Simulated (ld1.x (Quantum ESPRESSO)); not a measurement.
# thorium (Th), TM: configuration errors across variants

* Element: thorium
* Generator: ld1.x (Quantum ESPRESSO) 7.5
* Type: norm-conserving Troullier–Martins (Kleinman–Bylander form)
* Functional: PBEsol
* Relativity: fully relativistic
* Frozen core: [Xe] 4f14 5d10 6s2
* Valence charge: 10
* Reference configuration: 5f0 6p6 6d2 7s2 7p0
* Partial waves: 6p (bound): rc 2.20 bohr; 6d (bound): rc 3.35 bohr; 5f (bound, empty): rc 1.90 bohr; 7s (bound): rc 3.80 bohr
* Local potential: the s channel
* Core correction: none

Open shells are filled in proportion to 2j + 1 (rel_dist='average').

All-electron excitation energies from the reference (eV): (1) 5f0 6p6 6d2 7s1 7p0 6.933; (2) 5f0 6p6 6d2 7s0 7p0 19.130; (3) 5f0 6p6 6d1 7s0 7p0 37.896; (4) 5f1 6p6 6d2 7s0 7p0 8.163; (5) 5f1 6p6 6d1 7s2 7p0 0.338; (6) 5f0 6p6 6d2 7s1.5 7p0 2.834.

Errors AE − PS in meV (a dash: test not solved or not reliable):

```csv
change,(1),(2),(3),(4),(5),(6),bound ghosts
base,-3.6,-24,-7.7,-282,-37,-0.8,none
core correction a·sin(br)/r model core inside 0.86 bohr,-3.4,-26,-22,-487,-234,-0.7,none
core correction a·sin(br)/r model core inside 1.08 bohr,-3.4,-26,-22,-486,-233,-0.7,none
core correction a·sin(br)/r model core inside 1.26 bohr,-3.4,-26,-22,-480,-226,-0.7,none
core correction a·sin(br)/r model core inside 1.48 bohr,-3.4,-26,-22,-462,-208,-0.7,none
core correction a·sin(br)/r model core inside 1.84 bohr,-3.3,-26,-23,-417,-168,-0.7,none
core correction a·sin(br)/r model core inside 2.24 bohr,-3.3,-26,-25,-354,-109,-0.7,none
```

(1) Give the same row for: core correction a·sin(br)/r model core inside 1.96 bohr.

## Answers

(1) -3.4, -26, -23, -400, -152, -0.7; bound ghosts: none.

Cost: 8 timed runs behind this needed 4.2 to 6.6 s of wall time each (median 4.6 s), on one thread (processor not recorded).
